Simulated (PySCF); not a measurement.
Several species in one continuum solvent.

Level: B3LYP/def2-SVPD in PySCF, non-relativistic, each on one gas-phase PBE0-D3(BJ)/def2-SVP geometry that isn't relaxed in the solvent. The solvent is an IEF-PCM continuum (van der Waals radii × 1.2). The model holds no explicit solvent molecules, cavitation or dispersion.

Problem. Order them by E(solvent) − E(gas) in acetone (ε = 20.49), most negative first (kJ/mol).
A. methylisothiocyanate, `CN=C=S`
B. `[CH3:1][CH2:2]/[CH:3]=[P:4]/[c:5]1[cH:6][cH:7][s:8][cH:9]1` with C1–C2–C3–P4 -1°, C3–P4–C5–C6 -146°
C. `[H]/[N:8]=[CH:7]/[C@@H:6]1[O+:2]([BH3-:1])[CH2:3][CH2:4][CH2:5]1` with C5–C6–C7–N8 21°, B1–O2–C3–C4 162°, O2–C3–C4–C5 -37°, C3–C4–C5–C6 37°, C4–C5–C6–C7 93°

Solution. C (-36.1), A (-17.9), B (-14.6).

| SMILES | charge | ΔE (kJ/mol) | polarisation term (kJ/mol) | HOMO shift (eV) | dipole gas (D) | dipole solvent (D) | atoms | lowest singlet, gas (eV) | lowest singlet, solvent (eV) |
| --- | --- | --- | --- | --- | --- | --- | --- | --- | --- |
| [H]/N=C/[C@H]1CCC[O+]1[BH3-] | 0 | -36.1 | -41.5 | -0.17 | 3.88 | 4.55 | 20 | 5.18 | 5.27 |
| CN=C=S | 0 | -17.9 | -23.5 | -0.19 | 3.96 | 5.52 | 7 | 5.20 | 5.33 |
| CC/C=P/c1ccsc1 | 0 | -14.6 | -17.2 | 0.00 | 0.99 | 1.62 | 18 | 4.16 | 4.11 |

The polarisation term is half the interaction of the solute with the induced surface charges. Singlets are vertical TDDFT energies (frozen core, non-equilibrium response), the lowest in each medium.

Timing: 6 timed runs behind this (TDDFT B3LYP/def2-SVPD; inputs of 7 to 20 atoms) took 7.4 s to 5 min of wall time each (median 40 s), on one thread of Intel Xeon 6975P-C or Intel Xeon Platinum 8375C (where recorded). Some hosts were shared, so the times are rough.
